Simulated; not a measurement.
Hs III, 106 electrons, occupied as [Rn] 5f14 6d5 7s1. All-electron calculation, scalar-relativistic Kohn-Sham, r2SCAN, spin-polarised, spherical densities, finite nucleus; open shells are filled with parallel spins first (spin-orbit coupling, left out, can overturn this in heavy ions); meta-GGA in the generalised Kohn-Sham scheme; Fermi nuclear charge, rms radius 5.97 fm (estimated from 0.836 A^(1/3) + 0.57 fm); hard spherical wall at 8 bohr. Program: a radial shooting solver on a logarithmic mesh with Libxc functionals.

Normalised radial functions P(r) = r R(r), r in bohr:

| r | 6p up | 5f up |
|---|---|---|
| 0.001371 | 0.0078 | 0.0000 |
| 0.001608 | 0.0099 | 0.0000 |
| 0.001872 | 0.0124 | 0.0000 |
| 0.00218 | 0.0156 | 0.0000 |
| 0.002558 | 0.0198 | 0.0000 |
| 0.002978 | 0.0248 | 0.0000 |
| 0.003495 | 0.0313 | 0.0000 |
| 0.004068 | 0.0388 | 0.0000 |
| 0.004736 | 0.0480 | 0.0000 |
| 0.005558 | 0.0597 | 0.0001 |
| 0.00647 | 0.0729 | 0.0001 |
| 0.007532 | 0.0883 | 0.0002 |
| 0.008839 | 0.1068 | 0.0003 |
| 0.01029 | 0.1264 | 0.0005 |
| 0.01198 | 0.1473 | 0.0008 |
| 0.01406 | 0.1694 | 0.0015 |
| 0.01637 | 0.1888 | 0.0025 |
| 0.01905 | 0.2039 | 0.0042 |
| 0.02236 | 0.2114 | 0.0071 |
| 0.02603 | 0.2065 | 0.0117 |
| 0.0303 | 0.1853 | 0.0189 |
| 0.03556 | 0.1415 | 0.0310 |
| 0.0414 | 0.0777 | 0.0486 |
| 0.04819 | -0.0055 | 0.0748 |
| 0.05655 | -0.1056 | 0.1147 |
| 0.06584 | -0.1974 | 0.1675 |
| 0.07726 | -0.2674 | 0.2412 |
| 0.08994 | -0.2846 | 0.3286 |
| 0.1047 | -0.2348 | 0.4291 |
| 0.1229 | -0.1058 | 0.5389 |
| 0.1431 | 0.0694 | 0.6300 |
| 0.1665 | 0.2500 | 0.6851 |
| 0.1954 | 0.3768 | 0.6757 |
| 0.2275 | 0.3759 | 0.5775 |
| 0.2649 | 0.2306 | 0.3797 |
| 0.3108 | -0.0452 | 0.0719 |
| 0.3618 | -0.3344 | -0.2830 |
| 0.4212 | -0.5337 | -0.6470 |
| 0.4943 | -0.5427 | -0.9726 |
| 0.5755 | -0.3299 | -1.1718 |
| 0.6699 | 0.0435 | -1.2370 |
| 0.7862 | 0.4865 | -1.1704 |
| 0.9153 | 0.8316 | -1.0140 |
| 1.065 | 1.0223 | -0.8109 |
| 1.25 | 1.0353 | -0.5906 |
| 1.456 | 0.9049 | -0.4047 |
| 1.708 | 0.6864 | -0.2502 |
| 1.989 | 0.4668 | -0.1455 |
| 2.315 | 0.2806 | -0.0771 |
| 2.717 | 0.1421 | -0.0352 |
| 3.163 | 0.0638 | -0.0147 |
| 3.682 | 0.0240 | -0.0053 |
| 4.321 | 0.0068 | -0.0015 |
| 5.03 | 0.0016 | -0.0003 |
| 5.856 | 0.0003 | -0.0001 |
| 6.872 | 0.0000 | 0.0000 |
| 8 | 0.0000 | 0.0000 |

6p up: eigenvalue -68.753 eV, 4 radial nodes at r = 0.0477, 0.135, 0.304, 0.659 bohr, <r> = 1.30 bohr, 90 % of the charge inside 1.87 bohr. 5f up: eigenvalue -63.154 eV, 1 radial node at r = 0.321 bohr, <r> = 0.804 bohr, 90 % of the charge inside 1.23 bohr.

Time and hardware: the calculation behind this needed 0.25 s of wall time on one thread (processor not recorded).
